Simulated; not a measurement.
Results of a calculation; reference values are marked as such.
Question: These are the eigenvalues of the occupied orbitals of an atom or ion with whole-number occupations (hartree). Level of theory: scalar-relativistic Kohn-Sham, Wu-Cohen GGA, spin-unpolarised, spherical densities, point nucleus (a radial shooting solver on a logarithmic mesh with Libxc functionals).

1s: -5530.610
2s: -1078.380
2p: -855.7529
3s: -281.6198
3p: -221.3312
3d: -177.8391
4s: -76.61817
4p: -57.05264
4d: -40.47889
4f: -23.93366
5s: -18.59900
5p: -12.28972
5d: -6.55527
6s: -3.47398
6p: -2.01063
5f: -1.34908

Which element is it, and in what charge state? The configuration may be excited.

Answer: Z = 102, nobelium, charge +3: No3+ in [Rn] 5f13. The list shows which subshells hold electrons but not how many an open one holds; the 1s level, -5530.6 hartree, gives Z - s = 105.2 by -(Z - s)^2/2, which with screening and relativity narrows Z to a few neighbours, and the depths of the outer levels then fix element, charge and occupations together.

Time and hardware: the calculation behind this took 0.24 s on one thread (processor not recorded).
